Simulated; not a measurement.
Species: the thorium ion Th3+. Configuration: [Rn] 5f1. Calculated with a radial shooting solver on a logarithmic mesh with Libxc functionals: Dirac Kohn-Sham, PBEsol, spin-unpolarised, spherical densities, finite nucleus; open shells fill j = l - 1/2 first; Fermi nuclear charge, rms radius 5.7848 fm.

Unscreened Slater integrals over Kohn-Sham orbitals (cm^-1). Large and small components are both included. Empty in this configuration: 5f7/2.

integral,value
"F0(5f5/2,5f5/2)",127900
"F2(5f5/2,5f5/2)",62675
"F4(5f5/2,5f5/2)",40364
"F0(5f5/2,6p3/2)",110920
"F2(5f5/2,6p3/2)",52152
"G2(5f5/2,6p3/2)",38551
"G4(5f5/2,6p3/2)",27902
"F0(5f5/2,6p1/2)",119340
"G2(5f5/2,6p1/2)",47103
"F0(5f5/2,6s1/2)",126920
"G3(5f5/2,6s1/2)",43902
"F0(5f5/2,5f7/2)",126440
"F2(5f5/2,5f7/2)",61912
"F4(5f5/2,5f7/2)",39853
"G2(5f5/2,5f7/2)",61862
"G4(5f5/2,5f7/2)",39827
"G6(5f5/2,5f7/2)",29006
"F0(6p3/2,6p3/2)",102260
"F2(6p3/2,6p3/2)",56264
"F0(6p3/2,6p1/2)",107690
"G2(6p3/2,6p1/2)",56358
"F0(6p3/2,6s1/2)",112150
"G1(6p3/2,6s1/2)",67439
"F0(6p3/2,5f7/2)",110070
"F2(6p3/2,5f7/2)",52255
"G2(6p3/2,5f7/2)",39351
"G4(6p3/2,5f7/2)",28367
"F0(6p1/2,6p1/2)",114560
"F0(6p1/2,6s1/2)",120370
"G1(6p1/2,6s1/2)",82648
"F0(6p1/2,5f7/2)",118260
"G4(6p1/2,5f7/2)",33725
"F0(6s1/2,6s1/2)",127490
"F0(6s1/2,5f7/2)",125610
"G3(6s1/2,5f7/2)",43947
"F0(5f7/2,5f7/2)",125020
"F2(5f7/2,5f7/2)",61210
"F4(5f7/2,5f7/2)",39389
"F6(5f7/2,5f7/2)",28681

Run time: the run behind this took 0.18 s (wall time) on one thread (processor not recorded).
